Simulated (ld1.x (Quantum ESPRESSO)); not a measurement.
## magnesium (Mg) ultrasoft: all-electron and pseudo phase curves

Mg (Z = 12), ultrasoft, made with ld1.x (Quantum ESPRESSO) 7.5 (PBE, scalar-relativistic). Core [Ne], reference 3s2 3p0. Waves: 3s (bound): rcut 1.70, rcutus 2.30 bohr; 3s channel at 3.7 Ry: rcut 1.70, rcutus 2.30 bohr; 3p (bound, empty): rcut 2.60, rcutus 3.40 bohr; 3p channel at 0.4 Ry: rcut 2.60, rcutus 3.40 bohr. Local part: all-electron potential smoothed inside 1.95 bohr (lloc = -2). Core correction: a·sin(br)/r model core inside 1.55 bohr. Augmentation charge: PSQ, inside the norm-conserving radii.

The phase is arctan(r·u′/u) with u = r·R(r), unwrapped; energies in Ry, scanned from -2 to 5 Ry. A pole is an energy at which the radial function vanishes at the test radius. The pseudo phase is shifted by a multiple of π to meet the all-electron one at the reference energy, and phase errors are pseudo minus all-electron; the curves can meet again beyond the range given. Levels narrower than the energy grid can be missing from the lists of poles.

For each channel, where are the poles, and over which energies does the pseudopotential scatter like the atom?

```tsv
channel	radius (bohr)	reference energy (Ry)	poles, all-electron	poles, pseudo	unbroken range about the reference energy with phases within 0.05 rad	phase error 1 Ry above the reference energy (rad)
s	3.70	-0.35	0.11, 3.36	0.11, 3.36	the whole range	-0.000
p	3.70	-0.10	0.65, 3.86	0.65, 3.51	below 1.8	-0.000
```

Phases in the p channel:

```json
{"E (Ry)": "-2.00", "all-electron": "1.365", "pseudo": "1.365"}
{"E (Ry)": "-1.76", "all-electron": "1.349", "pseudo": "1.349"}
{"E (Ry)": "-1.52", "all-electron": "1.328", "pseudo": "1.328"}
{"E (Ry)": "-1.28", "all-electron": "1.300", "pseudo": "1.300"}
{"E (Ry)": "-1.04", "all-electron": "1.260", "pseudo": "1.260"}
{"E (Ry)": "-0.80", "all-electron": "1.198", "pseudo": "1.197"}
{"E (Ry)": "-0.56", "all-electron": "1.080", "pseudo": "1.080"}
{"E (Ry)": "-0.32", "all-electron": "0.783", "pseudo": "0.783"}
{"E (Ry)": "-0.08", "all-electron": "-0.247", "pseudo": "-0.247"}
{"E (Ry)": "0.16", "all-electron": "-1.175", "pseudo": "-1.175"}
{"E (Ry)": "0.40", "all-electron": "-1.446", "pseudo": "-1.446"}
{"E (Ry)": "0.64", "all-electron": "-1.568", "pseudo": "-1.568"}
{"E (Ry)": "0.88", "all-electron": "-1.649", "pseudo": "-1.650"}
{"E (Ry)": "1.12", "all-electron": "-1.724", "pseudo": "-1.724"}
{"E (Ry)": "1.36", "all-electron": "-1.813", "pseudo": "-1.817"}
{"E (Ry)": "1.60", "all-electron": "-1.960", "pseudo": "-1.972"}
{"E (Ry)": "1.84", "all-electron": "-2.310", "pseudo": "-2.377"}
{"E (Ry)": "2.08", "all-electron": "-3.349", "pseudo": "-3.561"}
{"E (Ry)": "2.32", "all-electron": "-4.162", "pseudo": "-4.258"}
{"E (Ry)": "2.56", "all-electron": "-4.419", "pseudo": "-4.473"}
{"E (Ry)": "2.80", "all-electron": "-4.532", "pseudo": "-4.573"}
{"E (Ry)": "3.04", "all-electron": "-4.598", "pseudo": "-4.634"}
{"E (Ry)": "3.28", "all-electron": "-4.642", "pseudo": "-4.678"}
{"E (Ry)": "3.52", "all-electron": "-4.675", "pseudo": "-4.714"}
{"E (Ry)": "3.76", "all-electron": "-4.702", "pseudo": "-4.748"}
{"E (Ry)": "4.00", "all-electron": "-4.727", "pseudo": "-4.783"}
{"E (Ry)": "4.24", "all-electron": "-4.750", "pseudo": "-4.825"}
{"E (Ry)": "4.48", "all-electron": "-4.774", "pseudo": "-4.885"}
{"E (Ry)": "4.72", "all-electron": "-4.801", "pseudo": "-4.989"}
{"E (Ry)": "4.96", "all-electron": "-4.834", "pseudo": "-5.250"}
```

Run time: the calculation behind this took 1.3 s (wall time) on one thread (processor not recorded).
